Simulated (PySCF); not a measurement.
PySCF input for ethyl(prop-1-ynyl)silane (C5H10Si), SMILES CC#C[SiH2]CC, PBE/def2-TZVP. The structure is a stationary point at TPSSh-D3(BJ)/def2-SVP. Other conformers were not sampled.

```python
import numpy as np
from pyscf import gto, scf, dft, lo
from pyscf.data import radii
from pyscf.prop.polarizability import rks as pol

mol = gto.M(
    atom='''
    C     3.27788064   -0.71414690   -0.62600588
    C     2.00053552   -0.16883188   -0.18525691
    C     0.93178992    0.29349870    0.18948975
    Si   -0.69706258    0.95083647    0.71526913
    C    -2.07021519    0.23412356   -0.36952633
    C    -2.15003389   -1.29878419   -0.35204817
    H     3.78708654   -0.01913049   -1.31318654
    H     3.94583804   -0.89430278    0.23186143
    H     3.13725808   -1.67141201   -1.15365209
    H    -0.68334886    2.43739884    0.61425178
    H    -0.92564334    0.58175368    2.14170382
    H    -1.90821531    0.59819051   -1.39984430
    H    -3.02673141    0.67634187   -0.03585613
    H    -2.34750780   -1.67917870    0.66356302
    H    -2.95525011   -1.66795097   -1.00780738
    H    -1.20435173   -1.74857622   -0.69471633
    ''',
    basis='def2-TZVP',
    charge=0,
    spin=0,
    max_memory=1600,
    verbose=4,
)
mf = dft.RKS(mol, xc='pbe').density_fit(auxbasis='def2-universal-jkfit')
mf.grids.level = 3
mf.conv_tol = 1e-10
mf.max_cycle = 100
mf.kernel()
mf.analyze()

# [left out here: the lines that compute and print the populations, bond orders and multipoles]
```

Output:

```
[...]
MO #240 energy= 4.85565986696469   occ= 0
MO #241 energy= 4.86766075305059   occ= 0
MO #242 energy= 4.94260881579545   occ= 0
MO #243 energy= 5.22639717860445   occ= 0
MO #244 energy= 6.08529532942291   occ= 0
MO #245 energy= 6.33388153583676   occ= 0
MO #246 energy= 6.66576590079331   occ= 0
MO #247 energy= 11.601344230511    occ= 0
MO #248 energy= 21.9959075453676   occ= 0
MO #249 energy= 22.0174280697116   occ= 0
MO #250 energy= 22.093986374108    occ= 0
MO #251 energy= 22.4895290421506   occ= 0
MO #252 energy= 23.1385829432465   occ= 0
 ** Mulliken pop on meta-lowdin orthogonal AOs  **
 ** Mulliken pop  **
pop of  0 C 1s            1.99984
pop of  0 C 2s            1.01432
pop of  0 C 3s            0.00272
pop of  0 C 4s            0.00143
pop of  0 C 5s            0.00008
pop of  0 C 2px           1.05439
pop of  0 C 2py           1.12612
pop of  0 C 2pz           1.13223
pop of  0 C 3px           0.00326
pop of  0 C 3py           0.00241
pop of  0 C 3pz           0.00231
pop of  0 C 4px           0.00112
pop of  0 C 4py           0.00033
pop of  0 C 4pz           0.00027
pop of  0 C 3dxy          0.00095
pop of  0 C 3dyz          0.00100
pop of  0 C 3dz^2         0.00070
pop of  0 C 3dxz          0.00110
pop of  0 C 3dx2-y2       0.00101
pop of  0 C 4dxy          0.00004
pop of  0 C 4dyz          0.00013
pop of  0 C 4dz^2         0.00002
pop of  0 C 4dxz          0.00012
pop of  0 C 4dx2-y2       0.00007
pop of  0 C 4f-3          0.00029
pop of  0 C 4f-2          0.00062
pop of  0 C 4f-1          0.00001
pop of  0 C 4f+0          0.00009
pop of  0 C 4f+1          0.00044
pop of  0 C 4f+2          0.00079
pop of  0 C 4f+3          0.00005
pop of  1 C 1s            1.99985
pop of  1 C 2s            0.97203
pop of  1 C 3s            0.00552
pop of  1 C 4s            0.00041
pop of  1 C 5s            0.00015
pop of  1 C 2px           1.04366
pop of  1 C 2py           0.98356
pop of  1 C 2pz           0.97936
pop of  1 C 3px           0.00406
pop of  1 C 3py           0.00249
pop of  1 C 3pz           0.00239
pop of  1 C 4px           0.00087
pop of  1 C 4py           0.00058
pop of  1 C 4pz           0.00056
pop of  1 C 3dxy          0.00098
pop of  1 C 3dyz          0.00020
pop of  1 C 3dz^2         0.00038
pop of  1 C 3dxz          0.00077
pop of  1 C 3dx2-y2       0.00091
pop of  1 C 4dxy          0.00022
pop of  1 C 4dyz          0.00006
pop of  1 C 4dz^2         0.00014
pop of  1 C 4dxz          0.00022
pop of  1 C 4dx2-y2       0.00023
pop of  1 C 4f-3          0.00115
pop of  1 C 4f-2          0.00048
pop of  1 C 4f-1          0.00007
pop of  1 C 4f+0          0.00044
pop of  1 C 4f+1          0.00035
pop of  1 C 4f+2          0.00044
pop of  1 C 4f+3          0.00036
pop of  2 C 1s            1.99985
pop of  2 C 2s            1.07870
pop of  2 C 3s            0.00468
pop of  2 C 4s            0.00119
pop of  2 C 5s            0.00021
pop of  2 C 2px           1.14289
pop of  2 C 2py           1.04456
pop of  2 C 2pz           1.03710
pop of  2 C 3px           0.00305
pop of  2 C 3py           0.00223
pop of  2 C 3pz           0.00212
pop of  2 C 4px           0.00183
pop of  2 C 4py           0.00084
pop of  2 C 4pz           0.00075
pop of  2 C 3dxy          0.00129
pop of  2 C 3dyz          0.00021
pop of  2 C 3dz^2         0.00066
pop of  2 C 3dxz          0.00087
pop of  2 C 3dx2-y2       0.00131
pop of  2 C 4dxy          0.00042
pop of  2 C 4dyz          0.00018
pop of  2 C 4dz^2         0.00016
pop of  2 C 4dxz          0.00040
pop of  2 C 4dx2-y2       0.00033
pop of  2 C 4f-3          0.00119
pop of  2 C 4f-2          0.00050
pop of  2 C 4f-1          0.00009
pop of  2 C 4f+0          0.00045
pop of  2 C 4f+1          0.00048
pop of  2 C 4f+2          0.00050
pop of  2 C 4f+3          0.00053
pop of  3 Si 1s           1.99998
pop of  3 Si 2s           1.99955
pop of  3 Si 3s           1.03945
pop of  3 Si 4s           0.00329
pop of  3 Si 5s           0.00031
pop of  3 Si 2px          1.99978
pop of  3 Si 2py          1.99978
pop of  3 Si 2pz          1.99979
pop of  3 Si 3px          0.67662
pop of  3 Si 3py          0.82089
pop of  3 Si 3pz          0.80588
pop of  3 Si 4px          0.00644
pop of  3 Si 4py          0.00677
pop of  3 Si 4pz          0.00731
pop of  3 Si 5px          0.00168
pop of  3 Si 5py          0.00071
pop of  3 Si 5pz          0.00065
pop of  3 Si 6px          0.00016
pop of  3 Si 6py          0.00009
pop of  3 Si 6pz          0.00010
pop of  3 Si 3dxy         0.00448
pop of  3 Si 3dyz         0.00297
pop of  3 Si 3dz^2        0.00706
pop of  3 Si 3dxz         0.00538
pop of  3 Si 3dx2-y2      0.00715
pop of  3 Si 4dxy         0.00086
pop of  3 Si 4dyz         0.00041
pop of  3 Si 4dz^2        0.00270
pop of  3 Si 4dxz         0.00098
pop of  3 Si 4dx2-y2      0.00271
pop of  3 Si 4f-3         0.00078
pop of  3 Si 4f-2         0.00008
pop of  3 Si 4f-1         0.00035
pop of  3 Si 4f+0         0.00058
pop of  3 Si 4f+1         0.00021
pop of  3 Si 4f+2         0.00020
pop of  3 Si 4f+3         0.00009
pop of  4 C 1s            1.99985
pop of  4 C 2s            1.05909
pop of  4 C 3s            0.00149
pop of  4 C 4s            0.00203
pop of  4 C 5s            0.00016
pop of  4 C 2px           1.15836
pop of  4 C 2py           1.04319
pop of  4 C 2pz           1.14915
pop of  4 C 3px           0.00145
pop of  4 C 3py           0.00160
pop of  4 C 3pz           0.00163
pop of  4 C 4px           0.00030
pop of  4 C 4py           0.00057
pop of  4 C 4pz           0.00034
pop of  4 C 3dxy          0.00077
pop of  4 C 3dyz          0.00077
pop of  4 C 3dz^2         0.00043
pop of  4 C 3dxz          0.00084
pop of  4 C 3dx2-y2       0.00055
pop of  4 C 4dxy          0.00025
pop of  4 C 4dyz          0.00019
pop of  4 C 4dz^2         0.00039
pop of  4 C 4dxz          0.00011
pop of  4 C 4dx2-y2       0.00028
pop of  4 C 4f-3          0.00063
pop of  4 C 4f-2          0.00004
pop of  4 C 4f-1          0.00034
pop of  4 C 4f+0          0.00049
pop of  4 C 4f+1          0.00020
pop of  4 C 4f+2          0.00019
pop of  4 C 4f+3          0.00004
pop of  5 C 1s            1.99985
pop of  5 C 2s            1.03313
pop of  5 C 3s            0.00209
pop of  5 C 4s            0.00074
pop of  5 C 5s            0.00002
pop of  5 C 2px           1.13462
pop of  5 C 2py           1.02247
pop of  5 C 2pz           1.13218
pop of  5 C 3px           0.00169
pop of  5 C 3py           0.00216
pop of  5 C 3pz           0.00172
pop of  5 C 4px           0.00034
pop of  5 C 4py           0.00052
pop of  5 C 4pz           0.00027
pop of  5 C 3dxy          0.00050
pop of  5 C 3dyz          0.00040
pop of  5 C 3dz^2         0.00085
pop of  5 C 3dxz          0.00064
pop of  5 C 3dx2-y2       0.00087
pop of  5 C 4dxy          0.00021
pop of  5 C 4dyz          0.00020
pop of  5 C 4dz^2         0.00009
pop of  5 C 4dxz          0.00018
pop of  5 C 4dx2-y2       0.00012
pop of  5 C 4f-3          0.00058
pop of  5 C 4f-2          0.00006
pop of  5 C 4f-1          0.00031
pop of  5 C 4f+0          0.00044
pop of  5 C 4f+1          0.00023
pop of  5 C 4f+2          0.00023
pop of  5 C 4f+3          0.00002
pop of  6 H 1s            0.84469
pop of  6 H 2s            0.00442
pop of  6 H 3s            0.00270
pop of  6 H 2px           0.00020
pop of  6 H 2py           0.00028
pop of  6 H 2pz           0.00026
pop of  7 H 1s            0.84433
pop of  7 H 2s            0.00443
pop of  7 H 3s            0.00271
pop of  7 H 2px           0.00028
pop of  7 H 2py           0.00006
pop of  7 H 2pz           0.00040
pop of  8 H 1s            0.84524
pop of  8 H 2s            0.00438
pop of  8 H 3s            0.00269
pop of  8 H 2px           0.00011
pop of  8 H 2py           0.00046
pop of  8 H 2pz           0.00017
pop of  9 H 1s            1.08110
pop of  9 H 2s            0.00318
pop of  9 H 3s            0.00069
pop of  9 H 2px           0.00013
pop of  9 H 2py           0.00317
pop of  9 H 2pz           0.00005
pop of  10 H 1s           1.08474
pop of  10 H 2s           0.00305
pop of  10 H 3s           0.00074
pop of  10 H 2px          0.00017
pop of  10 H 2py          0.00027
pop of  10 H 2pz          0.00293
pop of  11 H 1s           0.87073
pop of  11 H 2s           0.00378
pop of  11 H 3s           0.00235
pop of  11 H 2px          0.00012
pop of  11 H 2py          0.00012
pop of  11 H 2pz          0.00050
pop of  12 H 1s           0.87225
pop of  12 H 2s           0.00358
pop of  12 H 3s           0.00227
pop of  12 H 2px          0.00047
pop of  12 H 2py          0.00016
pop of  12 H 2pz          0.00014
pop of  13 H 1s           0.88087
pop of  13 H 2s           0.00344
pop of  13 H 3s           0.00233
pop of  13 H 2px          0.00008
pop of  13 H 2py          0.00015
pop of  13 H 2pz          0.00047
pop of  14 H 1s           0.87842
pop of  14 H 2s           0.00354
pop of  14 H 3s           0.00232
pop of  14 H 2px          0.00031
pop of  14 H 2py          0.00017
pop of  14 H 2pz          0.00023
pop of  15 H 1s           0.87605
pop of  15 H 2s           0.00353
pop of  15 H 3s           0.00242
pop of  15 H 2px          0.00044
pop of  15 H 2py          0.00017
pop of  15 H 2pz          0.00011
 [note: PySCF takes these on meta-Lowdin orbitals]
 ** Mulliken atomic charges  **
charge of    0C =     -0.34825
charge of    1C =     -0.00291
charge of    2C =     -0.32959
charge of    3Si =      0.59378
charge of    4C =     -0.42574
charge of    5C =     -0.33775
charge of    6H =      0.14745
charge of    7H =      0.14779
charge of    8H =      0.14695
charge of    9H =     -0.08833
charge of   10H =     -0.09191
charge of   11H =      0.12239
charge of   12H =      0.12113
charge of   13H =      0.11267
charge of   14H =      0.11502
charge of   15H =      0.11728
Dipole moment(X, Y, Z, Debye):  0.74771, -0.86178, -0.93734
Mulliken charges [-0.4461 -0.0382 -0.0799  0.2065 -0.2812 -0.36    0.1548  0.1554  0.1535
 -0.0307 -0.031   0.1155  0.1162  0.1188  0.1188  0.1277] spin [0. 0. 0. 0. 0. 0. 0. 0. 0. 0. 0. 0. 0. 0. 0. 0.]
lowdin charges [-0.2907 -0.1115 -0.1859  0.2764 -0.4099 -0.3364  0.1464  0.1467  0.146
 -0.0187 -0.019   0.1454  0.1439  0.1231  0.1191  0.1252] spin [0. 0. 0. 0. 0. 0. 0. 0. 0. 0. 0. 0. 0. 0. 0. 0.]
meta_lowdin charges [-0.3483 -0.0029 -0.3296  0.5938 -0.4257 -0.3377  0.1475  0.1478  0.147
 -0.0883 -0.0919  0.1224  0.1211  0.1127  0.115   0.1173] spin [0. 0. 0. 0. 0. 0. 0. 0. 0. 0. 0. 0. 0. 0. 0. 0.]
IAO charges [-0.4444 -0.0008 -0.3746  0.7473 -0.5347 -0.4218  0.1771  0.1774  0.1765
 -0.1148 -0.1189  0.1512  0.1495  0.1412  0.1438  0.1459] spin [0. 0. 0. 0. 0. 0. 0. 0. 0. 0. 0. 0. 0. 0. 0. 0.]
bond order C1-C2: Mayer 1.044, Wiberg (Lowdin) 1.397
bond order C1-C3: Mayer -0.023, Wiberg (Lowdin) 0.262
bond order C2-C3: Mayer 2.644, Wiberg (Lowdin) 2.765
bond order C2-Si4: Mayer 0.098, Wiberg (Lowdin) 0.306
bond order C3-Si4: Mayer 1.063, Wiberg (Lowdin) 1.190
bond order Si4-C5: Mayer 1.004, Wiberg (Lowdin) 1.137
bond order Si4-C6: Mayer 0.029, Wiberg (Lowdin) 0.164
bond order C5-C6: Mayer 1.000, Wiberg (Lowdin) 1.319
bond order C1-H7: Mayer 0.963, Wiberg (Lowdin) 0.874
bond order C1-H8: Mayer 0.962, Wiberg (Lowdin) 0.873
bond order C1-H9: Mayer 0.962, Wiberg (Lowdin) 0.874
bond order Si4-H10: Mayer 0.927, Wiberg (Lowdin) 0.900
bond order Si4-H11: Mayer 0.925, Wiberg (Lowdin) 0.900
bond order C5-H12: Mayer 0.934, Wiberg (Lowdin) 0.843
bond order C5-H13: Mayer 0.934, Wiberg (Lowdin) 0.843
bond order C6-H14: Mayer 0.968, Wiberg (Lowdin) 0.906
bond order C6-H15: Mayer 0.960, Wiberg (Lowdin) 0.907
bond order C6-H16: Mayer 0.967, Wiberg (Lowdin) 0.904
dipole / D [ 0.7477 -0.8618 -0.9373] traceless quadrupole (Buckingham) / D A [[ 9.2973 -3.8206 -2.5913]
 [-3.8206 -4.9382  0.2541]
 [-2.5913  0.2541 -4.3591]]
ESP charges [-0.6706  0.281  -0.3945  0.2434 -0.0613 -0.2918  0.2129  0.2107  0.2122
 -0.0677 -0.0496  0.0662  0.052   0.0926  0.0773  0.0873]
Isotropic polarizability 90.6740240748
Polarizability anisotropy 39.0322103328
 [note: both in bohr^3. PySCF forms this anisotropy from the diagonal elements only, so it depends on the axes; the off-diagonal elements here (xy -9.57, xz -8.18, yz 7.47) make the true, rotation-invariant anisotropy larger]
```

The calculation finished and met its thresholds.

Cost: about 2.4 core-minutes (a rough figure).
